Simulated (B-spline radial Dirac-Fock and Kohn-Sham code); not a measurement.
## Fr³⁺: non-radiative channels of the 4s vacancy

System: the Fr³⁺ ion in the configuration 1s2 2s2 2p6 3s2 3p6 3d10 4s2 4p6 4d10 4f14 5s2 5p6 5d10 6s2 6p4.

Calculated with a radial atomic solver, using independent-particle rates on relativistic LDA orbitals of the hole state (multipoles up to L = 3, Coulomb Auger matrix elements, transition energies from Dirac-Fock). Kinetic energies are configuration averages from the vacuum level; the two-hole energies are estimated from single-hole states.

| transition | kinetic energy (eV) | width (meV) | share (%) |
| --- | --- | --- | --- |
| N1-N3O1 | 16.85 | 840 | 6.3 |
| N1-N2O4 | 29.59 | 1220 | 9.1 |
| N1-N2O5 | 34.78 | 1940 | 14.5 |
| N1-N3O2 | 73.66 | 1010 | 7.5 |
| N1-N3O3 | – | 1000 | 7.5 |
| N1-N3O4 | 197.4 | 867 | 6.5 |
| N1-N3O5 | 203.0 | 1080 | 8.1 |
| N1-N5O1 | 286.0 | 441 | 3.3 |
| N1-N6O1 | 599.4 | 365 | 2.7 |
| N1-N7O1 | 606.8 | 475 | 3.5 |

A dash stands for an energy that rests on an unreliable hole state.

Coster-Kronig rates are the weakest part of this model and often come out 1.5 to 2.5 times too large. The listed channels hold 69 % of the non-radiative rate. Summed by principal shells, of 13.4 eV in all: NNO 81.1 %, NNN 8.5 %, NNP 7.8 %, NOO 2.1 %, NOP 0.4 %.
